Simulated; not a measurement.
`C[SiH2][SiH2]N` + `[NH2][ZnH]` → `C[SiH2][NH][ZnH]` + `N[SiH3]` at 700 K and 1 bar (cleavage of the Si–Si bond).

Gas-phase electronic energies from the program, PBE0-D4/def2-TZVP geometries. CCSD(T)/CBS adds triple-zeta CCSD(T) − MP2 to the extrapolated MP2 energy (def2 sets, frozen cores). This one scheme is used for every species. Scalar relativity is left out up to krypton. Each species was taken in one conformer, which may not be the lowest.

| species | CCSD(T)/CBS energy (Eh) | H − E (kJ/mol) | S (J/(mol·K)) |
| --- | --- | --- | --- |
| `C[SiH2][SiH2]N` | -676.35821 | 347.2 | 507.8 |
| `[NH2][ZnH]` | -1834.88092 | 121.1 | 319.1 |
| `C[SiH2][NH][ZnH]` | -2164.46335 | 280.8 | 481.3 |
| `N[SiH3]` | -346.80422 | 180.7 | 336.3 |

H − E and S are ideal-gas, rigid-rotor, harmonic terms from PBE0-D4/def2-TZVP, for one conformer and one mirror image of each species. 1 Eh = 2625.50 kJ/mol, R = 8.31446 J/(mol·K).

Task: By hand: ΔE, ΔH, ΔS and ΔG.

Result: ΔE = (-2164.46335) + (-346.80422) − (-676.35821) − (-1834.88092) = -0.02844 Eh = -74.7 kJ/mol. Δ(H − E) = 280.8 + 180.7 − 347.2 − 121.1 = -6.8, so ΔH = -81.5 kJ/mol. ΔS = 481.3 + 336.3 − 507.8 − 319.1 = -9.3 J/(mol·K). ΔG = -81.5 − 700 × (-9.3)/1000 = -75.0 kJ/mol.

Task: By hand: the equilibrium constant, and the temperature at which ΔG would vanish if ΔH and ΔS stayed fixed.

Result: log₁₀ K = −ΔG/(RT ln 10) = 5.6. ΔG = 0 at ΔH/ΔS = 8763 K, far beyond where these terms or the molecules hold.

The number of gas molecules stays the same, so ΔS is small and ΔH decides. A doubt of 5 kJ/mol in ΔE shifts log₁₀ K by 0.4 here. Other conformers and mirror images would add mixing entropy, several J/(mol·K) or more a flexible species. Modes under 60 cm⁻¹, often nearly free rotors, make the harmonic entropy too high. These are equilibria of isolated gas molecules and say nothing of rates. Largest T1 diagnostic: 0.016 (customary marks: 0.02 for closed shells, 0.045 for open ones).

Wall-clock times of runs on species here (5 to 13 atoms): PBE0-D4/def2-TZVP relaxation (4 runs), 4 to 52 s each; PBE0-D4/def2-TZVP vibrational analysis (4 runs), 15 s to 2.6 min each. They ran on 2 to 4 threads of Arm Neoverse V2 or Intel Xeon Platinum 8488C (where recorded). Some hosts were shared with other jobs. The program was a development build.
